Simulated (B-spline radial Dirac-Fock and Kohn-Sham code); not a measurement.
# Diagram lines of No⁹⁰⁺

System: nobelium as No⁹⁰⁺, [Ne] 3s2.

The run's input, task.json:

```json
{"items": [{
  "Z": 102,
  "q": 90,
  "cfg": [[1, 0, 2], [2, 0, 2], [2, 1, 6], [3, 0, 2]],
  "A": 259,
  "rrms": 5.8989,
  "do": ["binding"]
}]}
```

Launch: `python xray_run.py task.json out`

Method: relaxed Dirac-Fock hole states (ΔSCF) with Breit and QED corrections and a finite nucleus. Computed with an atomic code on a B-spline grid. A line energy is the difference of two single-hole energies; the list is a selection of electric-dipole transitions between resolved j subshells. Electron correlation is not included.

```tsv
line	energy (keV)	wavelength (Å)
Kα1	127.996	0.096865
Kα2	121.411	0.10212
Lη	22.119	0.56054
Lℓ	15.534	0.79816
```
